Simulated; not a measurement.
`FC(Cl)C[SiH3]` + `[OH][Ga]([OH])[Br]` → `[OH][Ga]([Br])[O][SiH3]` + `CC(F)Cl`  (ligand exchange at the Si–C bond)

Gas-phase electronic energies from the program, PBE0-D4/def2-TZVP geometries. CCSD(T)/CBS adds triple-zeta CCSD(T) − MP2 to the extrapolated MP2 energy (def2 sets, frozen cores). DFT in def2-TZVPP. B3LYP here is the variant with VWN-RPA as its local correlation; programs differ in this. For Br, Ga outer-core shells are correlated without core-valence functions, which leaves a few kJ/mol of doubt a bond. Scalar relativity is left out up to krypton. Each species was taken in one conformer, which may not be the lowest.

`FC(Cl)C[SiH3]`:

Cartesian coordinates in Å:
```
F 0.872 1.770 -0.226
C 0.863 0.568 -0.872
Cl 2.504 0.276 -1.515
C 0.426 -0.524 0.061
Si -1.271 -0.211 0.836
H 0.219 0.665 -1.747
H 0.389 -1.465 -0.494
H 1.172 -0.643 0.851
H -1.219 0.897 1.820
H -2.249 0.124 -0.233
H -1.706 -1.457 1.518
```

`[OH][Ga]([OH])[Br]`:

```xyz
6

O    -0.957    1.067    0.483
Ga    0.235   -0.046   -0.215
O     0.341   -1.693    0.416
Br    1.621    0.587   -1.890
H    -0.949    1.940    0.084
H    -0.291   -1.855    1.122
```

`[OH][Ga]([Br])[O][SiH3]`:

```xyz
9

O     2.236    0.599   -1.851
Ga    0.904   -0.286   -1.103
Br    0.322   -2.324   -1.875
O     0.048    0.458    0.251
Si   -1.189    0.100    1.265
H     2.387    1.452   -1.435
H    -1.890    1.363    1.611
H    -2.153   -0.837    0.628
H    -0.665   -0.525    2.509
```

`CC(F)Cl`:

Cartesian coordinates in Å:
```
C -0.779 0.197 -0.081
C 0.643 -0.274 -0.006
F 0.776 -1.206 0.979
Cl 1.750 1.078 0.344
H -0.891 0.929 -0.880
H -1.428 -0.658 -0.286
H -1.072 0.652 0.865
H 1.001 -0.718 -0.936
```

| level | ΔE (kJ/mol) | difference from CCSD(T)/CBS |
| --- | --- | --- |
| PBE-D4 | -93.5 | 15.8 |
| r2SCAN-D4 | -106.4 | 2.9 |
| PBE0-D4 | -100.8 | 8.5 |
| B3LYP-D4 | -111.5 | -2.2 |
| ωB97X-V | -107.9 | 1.4 |
| ωB97M-V | -106.5 | 2.8 |
| B2PLYP | -113.3 | -4.0 |
| PBE | -93.7 | 15.6 |
| r2SCAN | -106.5 | 2.8 |
| PBE0 | -100.9 | 8.4 |
| B3LYP | -111.8 | -2.5 |
| HF/def2-TZVPP | -134.6 | -25.3 |
| MP2/def2-TZVPP | -111.4 | -2.1 |
| SCS-MP2/def2-TZVPP | -116.2 | -6.9 |
| CCSD/def2-TZVPP | -113.6 | -4.3 |
| CCSD(T)/def2-TZVPP | -110.3 | -1.0 |
| HF/def2-QZVPP | -136.3 | -27.0 |
| MP2/def2-QZVPP | -111.5 | -2.2 |
| SCS-MP2/def2-QZVPP | -116.2 | -6.9 |
| HF/CBS(def2) | -136.5 | -27.2 |
| MP2/CBS(def2) | -110.5 | -1.2 |
| CCSD/CBS(def2) | -112.7 | -3.4 |
| CCSD(T)/CBS | -109.3 | 0 |

Largest T1 diagnostic among the species: 0.012.

In def2-TZVPP, CCSD(T) changes the Hartree–Fock value by +24.3 kJ/mol (the triples alone add +3.4 kJ/mol) and MP2 changes it by +23.1 kJ/mol. From PBE to PBE0 (25 % exact exchange), in def2-TZVPP and without D4, ΔE moves by −7.2 kJ/mol.

CCSD(T)/CBS has its own doubt, a few kJ/mol and more with outer-core shells, so smaller differences from it don't rank the levels.

Wall times of runs on species here (6 to 11 atoms): PBE-D4/def2-TZVPP single point (4 runs), 0.7 to 4.4 s each on 2 to 4 threads; B3LYP-D4/def2-TZVPP single point (4 runs), 1.2 to 11 s each on 2 to 4 threads; B97M-V/def2-TZVPP single point (3 runs), 1.9 to 16 s each on 2 to 4 threads; MP2/def2-QZVPP single point (4 runs), 3.9 to 26 s each on 2 to 4 threads, plus one NVIDIA H100 GPU for one of the runs; PBE0-D4/def2-TZVP relaxation (4 runs), 7 to 35 s each on 2 to 4 threads, plus one NVIDIA H100 GPU for one of the runs; PBE0-D4/def2-TZVP vibrational analysis (3 runs), 27 to 86 s each on 2 to 4 threads, plus one NVIDIA H100 GPU for one of the runs. They ran on various AMD EPYC and Arm Neoverse processors (where recorded). Some hosts and some GPUs were shared, so the times are rough. The program was a development build.
